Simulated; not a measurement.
# Cost against result

Saddle point of CH$_{8}$AlNO, closed shell (CH₆AlNO ([CH3][Al]([NH2])[OH]) + H₂ → CH₆AlN ([CH3][AlH][NH2]) + H₂O (still joined by a long Al–O bond); bonds formed: Al1–H6, O2–H5; bonds broken: H5–H6; bonds weakened to dative contacts: Al1–O2), PBE0-D4/def2-TZVP structure:

```xyz
12
angstrom
Al -0.1191 0.2491 -0.0956
O 1.5656 1.0859 -0.1093
C -0.1683 -1.4542 0.8492
N -1.0048 0.4908 -1.6114
H 0.8266 1.5997 0.6755
H -0.2101 1.6307 1.0246
H 2.3314 0.6578 0.2839
H 0.2906 -1.3904 1.8404
H 0.3619 -2.2340 0.2922
H -1.1936 -1.8082 0.9932
H -1.6998 -0.1472 -1.9619
H -0.9805 1.3201 -2.1810
```

Barriers are electronic and count from the start structure reached by relaxing down the imaginary mode.

Computed with an electronic-structure code (basis: as named in each row); correlated methods freeze the cores. B3LYP uses VWN-RPA correlation. Extrapolation: Hartree–Fock as exp(−7.88 √X), correlation as X^−2.97.

Times are rough, for one single point on 4 threads of a shared host (Arm Neoverse V2).

The estimate by CCSD(T) at an estimated basis limit (MP2 extrapolated from triple and quadruple zeta, plus CCSD(T) − MP2 in triple zeta) is 28.82 kcal/mol.

| method | basis | time (s) | barrier (kcal/mol) | method less estimate |
| --- | --- | --- | --- | --- |
| HF | STO-3G | under 1 | 36.59 | 7.78 |
| PBE-D4 | STO-3G | under 1 | 12.40 | -16.42 |
| SPW92 | def2-SVP | under 1 | 10.62 | -18.20 |
| B3LYP-D4 | 6-31G | under 1 | 28.97 | 0.15 |
| PBE-D4 | def2-SVP | under 1 | 17.96 | -10.86 |
| PBE0-D4 | def2-SVP | under 1 | 20.17 | -8.65 |
| SPW92 | def2-TZVPP | 1 | 14.82 | -14.00 |
| PBE-D4 | def2-TZVPP | 2 | 22.21 | -6.61 |
| BLYP-D4 | def2-TZVPP | 2 | 26.70 | -2.11 |
| B3LYP-D4 | def2-TZVPP | 2 | 27.50 | -1.32 |
| BHLYP-D4 | def2-TZVPP | 2 | 29.68 | 0.86 |
| PBE0-D4 | def2-TZVPP | 2 | 23.94 | -4.88 |
| CAM-B3LYP-D4 | def2-TZVPP | 2 | 27.11 | -1.71 |
| wB97M-V | def2-SVP | 3 | 22.20 | -6.62 |
| r2SCAN-D4 | def2-TZVPP | 3 | 24.07 | -4.75 |
| CCSD(T) | def2-SVP | 3 | 25.70 | -3.12 |
| r2SCAN0-D4 | def2-TZVPP | 4 | 25.39 | -3.43 |
| B2PLYP | def2-TZVPP | 4 | 28.42 | -0.40 |
| PBE-QIDH | def2-TZVPP | 4 | 26.29 | -2.53 |
| RPA on PBE | def2-TZVPP | 5 | 28.37 | -0.45 |
| wB97X-V | def2-TZVPP | 6 | 27.20 | -1.62 |
| B97M-V | def2-TZVPP | 7 | 24.88 | -3.94 |
| wB97M-V | def2-TZVPP | 7 | 27.42 | -1.40 |
| MP2 | def2-QZVPP | 18 | 28.91 | 0.09 |
| CCSD(T) | def2-TZVPP | 100 | 28.49 | -0.33 |

All methods are single points on the PBE0-D4 structures.

The T1 diagnostic stays at or below 0.012.

Labels in which every atom is bracketed show which atoms are joined, not bond orders.
